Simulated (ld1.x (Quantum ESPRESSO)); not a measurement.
**How hard is this tellurium ultrasoft potential?**

Te, ultrasoft, made with ld1.x (Quantum ESPRESSO) 7.5 (PBEsol, scalar-relativistic). Core [Kr] 4d10, reference 5s1.5 5p4.5. Waves: 5s (bound): rcut 1.40, rcutus 1.90 bohr; 5s channel at -0.75 Ry: rcut 1.40, rcutus 1.90 bohr; 5p (bound): rcut 1.95, rcutus 2.30 bohr; 5p channel at 3.7 Ry: rcut 1.95, rcutus 2.30 bohr. Local part: all-electron potential smoothed inside 1.65 bohr (lloc = -2). Core correction: Bessel-smoothed model core, default radius (core density twice the valence density). Augmentation charge: PSQ, inside the norm-conserving radii.

The pseudo-atom Hamiltonian at the reference potential is diagonalised in spherical Bessel functions j_l(qr) that vanish at 20 bohr, with q² up to the cutoff. All-electron valence levels (Ry): 5s -1.1418, 5p -0.4592.

How do the lowest levels (Ry) of each channel move with the cutoff, and are there ghosts?

```csv
cutoff (Ry),s #1,s #2,p #1,p #2,d #1,d #2,f #1,f #2,Σ f·Δε (mRy)
8,-1.1373,-0.0328,-0.4577,0.0272,-0.0187,0.0767,0.1136,0.2383,13.8
10,-1.1404,-0.0332,-0.4586,0.0271,-0.0471,0.0741,0.1136,0.2383,4.8
12,-1.1413,-0.0333,-0.4589,0.0271,-0.0696,0.0727,0.1136,0.2383,2.1
15,-1.1413,-0.0334,-0.4591,0.0271,-0.0848,0.0719,0.1136,0.2383,1.1
18,-1.1415,-0.0334,-0.4592,0.0271,-0.0963,0.0714,0.1136,0.2382,0.7
21,-1.1416,-0.0334,-0.4592,0.0271,-0.0992,0.0713,0.1136,0.2382,0.4
25,-1.1417,-0.0334,-0.4592,0.0271,-0.1004,0.0712,0.1136,0.2382,0.3
400,-1.1418,-0.0334,-0.4592,0.0271,-0.1008,0.0712,0.1136,0.2382,0.0
```

Result: ghost state, extra bound levels that the all-electron valence spectrum of the same l lacks: d at -1.37 eV (a true bound ghost makes a file unfit for plane-wave use); 10 mRy is reached at 10 Ry and 1 mRy at 18 Ry.

Test run stopped at test 4 of 7 (negative rho).

Run time: the run behind this needed 2.6 s (wall time) on one thread (processor not recorded).
